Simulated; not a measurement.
The numbers below are computed, except where a source is named.
Mn2+, 23 electrons, occupied as [Ne] 3s2 3p5 3d5 4p1 (not the ground configuration). Level of theory: non-relativistic Kohn-Sham, r2SCAN, spin-polarised, spherical densities, point nucleus; open shells are filled with parallel spins first; meta-GGA in the generalised Kohn-Sham scheme (a radial shooting solver on a logarithmic mesh with Libxc functionals).

Radial electron density D(r) = 4 pi r^2 rho(r):

| r (bohr) | D(r) (e/bohr) | spin D(r) |
|---|---|---|
| 0.003947 | 1.698 | -0.0000673 |
| 0.00514 | 2.712 | -0.0000987 |
| 0.006747 | 4.312 | -0.000131 |
| 0.008785 | 6.604 | -0.000129 |
| 0.01144 | 9.811 | 0.00000323 |
| 0.01501 | 14.15 | 0.000559 |
| 0.01955 | 19.16 | 0.00219 |
| 0.02566 | 24.43 | 0.00666 |
| 0.03342 | 28.41 | 0.0171 |
| 0.04386 | 29.84 | 0.0408 |
| 0.05711 | 28.06 | 0.0865 |
| 0.07497 | 24.50 | 0.169 |
| 0.09761 | 22.92 | 0.286 |
| 0.1281 | 26.04 | 0.426 |
| 0.1668 | 31.41 | 0.550 |
| 0.219 | 32.26 | 0.707 |
| 0.2852 | 24.92 | 1.14 |
| 0.3713 | 15.20 | 2.27 |
| 0.4874 | 11.67 | 4.23 |
| 0.6346 | 13.92 | 5.96 |
| 0.833 | 13.82 | 6.00 |
| 1.085 | 9.151 | 4.33 |
| 1.424 | 4.035 | 2.33 |
| 1.854 | 1.504 | 1.16 |
| 2.433 | 0.6964 | 0.663 |
| 3.169 | 0.3895 | 0.388 |
| 4.159 | 0.1434 | 0.143 |
| 5.416 | 0.02623 | 0.0262 |
| 7.108 | 0.001715 | 0.00172 |

D(r) has 3 maxima, at r = 0.0428, 0.197, 0.727 bohr, and minima at 0.0945, 0.476 bohr, inside which lie 2.12, 10.69 electrons.

The calculation behind this took 0.14 s (wall time) on one thread (processor not recorded).
